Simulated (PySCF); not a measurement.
Estimate the missing entries of this data sheet.

Compound: C6H9NS.
SMILES: `CC(C)c1ccsn1`

Conformer (atom-mapped SMILES and torsion angles): `[CH3:1][CH:2]([CH3:3])[c:4]1[cH:5][cH:6][s:7][n:8]1`: C1–C2–C4–C5 -63°.

```tsv
property	level	value
point group	PBE0-D3(BJ)/def2-SVP	Cs
rotational constants A, B, C	PBE0-D3(BJ)/def2-SVP	3.927, 1.072, 1.030 GHz
dipole moment	PBE0/def2-SVPD	?
HOMO energy	PBE0/def2-SVPD	-7.29 eV
LUMO energy	PBE0/def2-SVPD	?
lowest singlet excitation	TDDFT PBE0/def2-SVPD	5.63 eV (220 nm, f = 0.164)
lowest triplet excitation (Tamm–Dancoff)	TDA PBE0/def2-SVPD	4.16 eV
static isotropic polarisability	PBE0/def2-SVPD	?
vertical ionisation energy	ΔSCF PBE0/def2-SVPD	9.17 eV
electronic spatial extent ⟨r²⟩ about the centre of nuclear charge	PBE0/def2-SVPD	?
13C chemical shifts (computed TMS as zero) by class	GIAO HF/pcSseg-1	187.4 (1 C), 167.7 (1 C), 122.7 (1 C), 31.2 (1 C), 22.9 (2 C) ppm
1H chemical shifts (computed TMS as zero) by class	GIAO HF/pcSseg-1	?
isotropic shieldings of nuclei other than C and H, by class	GIAO HF/pcSseg-1	?
```

Electronic properties: PySCF, gas phase, density fitting. One conformer (not necessarily the lowest) at the PBE0-D3(BJ)/def2-SVP geometry, without solvent or vibrations. NMR classes are plain means over equivalent atoms (diastereotopic ones count apart unless rotation or inversion swaps them), as if these changed places fast; in this geometry the members of some classes differ.

(1) The electronic spatial extent ⟨r²⟩ about the centre of nuclear charge?

(2) Give the dipole moment.

(3) Give the static isotropic polarisability.

(4) The isotropic shieldings of nuclei other than C and H, by class?

(5) The LUMO energy?

(6) What are the 1H chemical shifts (computed TMS as zero) by class?

## Answers

(1) 1241 bohr².

(2) 2.32 D.

(3) 95.0 au.

(4) -83 (1 N), 173 (1 S) ppm.

(5) -0.86 eV.

(6) 8.76 (1 H), 6.95 (1 H), 3.08 (1 H), 1.24 (6 H) ppm.

The vertical singlet–triplet gap S1 − T1 is 1.47 eV (TDDFT singlet less Tamm–Dancoff triplet; S1: HOMO→LUMO, weight 0.91; T1: HOMO−1→LUMO, weight 0.49, beside HOMO→LUMO, weight 0.46). The polarisability is 14.08 Å³ as a volume (1 au = 0.148185 Å³), or 1.40 au for each of the 68 electrons. In atomic units the dipole is 0.91 e·bohr (1 au = 2.5417 D). No computed singlet falls in the visible range (750 to 380 nm, 1.65 to 3.26 eV); S1 lies 2.37 eV above its blue end.

For the geometry optimisation (PBE0-D3(BJ)/def2-SVP), time: 69 s. Hardware: one thread, Arm Neoverse V1, no GPU (shared host).
